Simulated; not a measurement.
Reactions of CH₆BFOSi (`BO[SiH](C)F`).

Program: an electronic-structure code. Geometries: PBE0-D4/def2-TZVP. ΔE: electronic, gas phase. CCSD(T)/CBS is the MP2 limit (def2-TZVPP, def2-QZVPP) plus CCSD(T) − MP2 in def2-TZVPP, frozen cores. This one scheme is used for every species. Functionals use def2-TZVPP. One conformer a species, not always the lowest.

```csv
reaction,ωB97M-V (eV),ωB97X-V (eV),r2SCAN-D4 (eV),CCSD(T)/CBS(def2) (eV)
`BO[SiH](C)F` + `CCN` → `BNCC` + `C[SiH](O)F`,-0.23,-0.20,-0.24,-0.22
`BO[SiH](C)F` + `CC(C)N` → `BNC(C)C` + `C[SiH](O)F`,-0.21,-0.19,-0.23,-0.20
`BO[SiH](C)F` + HCl → `C[SiH](F)Cl` + `BO`,-0.05,-0.05,-0.07,-0.01
`BO[SiH](C)F` + `[OH][AlH2]` → `C[SiH](F)[O][AlH2]` + `BO`,-0.33,-0.33,-0.33,-0.32
`BO[SiH](C)F` → `BOC` + `F[SiH]`,4.17,4.28,4.45,4.28
```

Largest T1 diagnostic: 0.015, for `F[SiH]`.

Wall-clock times of runs on species here: PBE0-D4/def2-TZVP vibrational analysis (11 runs), 1.5 s to 2.9 min each. They ran on 2 to 4 threads of Arm Neoverse V1 or Arm Neoverse V2 (where recorded). Some shared hosts; development build.
